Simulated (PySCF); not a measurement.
NMR parameters of cis-RuH2(CO)4

cis-RuH2(CO)4, C4H2O4Ru, point group C2v.

Geometry (Å), atoms numbered from 1 in this order:
```xyz
11

Ru    0.118   -0.005    0.113
H     0.219    0.008    1.745
C     0.305   -0.022   -1.837
O     0.472   -0.034   -2.963
H     1.748    0.004    0.234
C    -1.835   -0.015    0.276
O    -2.963   -0.023    0.428
C     0.383    1.886    0.375
O     0.613    2.976    0.603
C     0.400   -1.888    0.405
O     0.639   -2.972    0.652
```

GIAO calculations in PySCF 2.14.0 with density-fitted response routines on the PBE0-D3(BJ)/def2-SVP structure: isolated species, scalar relativity only through the core potential, equivalent atoms averaged; basis pcSseg-1 (def2-TZVP on Ru).

(1) Give the isotropic shieldings (ppm) with PBE0, wB97X-D.

(2) And the chemical shifts, against references computed in the same way?

(3) Which part of the shielding of O9/O11 depends on the functional?

Results:

(1) 
```
             atoms                     environment   PBE0  wB97X-D
            O9/O11              oxygen bonded to C  -88.2    -89.9
             O4/O7              oxygen bonded to C  -86.6    -88.4
            C8/C10          carbon bonded to O, Ru  -30.7    -32.4
             C3/C6          carbon bonded to O, Ru  -28.1    -29.9
             H2/H5  hydrogen on a Ru bonded to 4 C  36.54    36.98
HOMO–LUMO gap (eV)                               –   7.15    10.70
```

(2) 
```tsv
atoms	nucleus, reference	PBE0	wB97X-D
O9/O11	17O, H2O	422.8	423.1
O4/O7	17O, H2O	421.2	421.6
C8/C10	13C, TMS	215.1	216.9
C3/C6	13C, TMS	212.5	214.4
H2/H5	1H, TMS	-5.28	-5.60
```

(3) Diamagnetic: PBE0 400, wB97X-D 401 ppm; paramagnetic: PBE0 -488, wB97X-D -490 ppm. The diamagnetic part, set mainly by inner electrons, hardly moves; the paramagnetic part goes with low-lying magnetically allowed excitations and carries the spread.

Ru is described by an effective core potential, so it has no shielding of its own here; spin–orbit effects on the atoms bonded to it, which can be large, are absent, and the values of these neighbours are rough. Unscaled 17O shifts of doubly bonded oxygen tend to come out too high, by tens of ppm or more. Experimental scales use liquid or dissolved standards, which lie at an offset from isolated H2O (liquid H2O: subtract about 36 ppm).

Wall-clock times with 11 atoms in the input: wB97X-D/pcSseg-1 Ru:def2-TZVP NMR shielding, 45 s; PBE0/pcSseg-1 Ru:def2-TZVP NMR shielding, 52 s. They ran on one thread of Intel Xeon Platinum 8259CL. Each time covers all that its run computed. The hosts were shared with other jobs, which can slow a run.
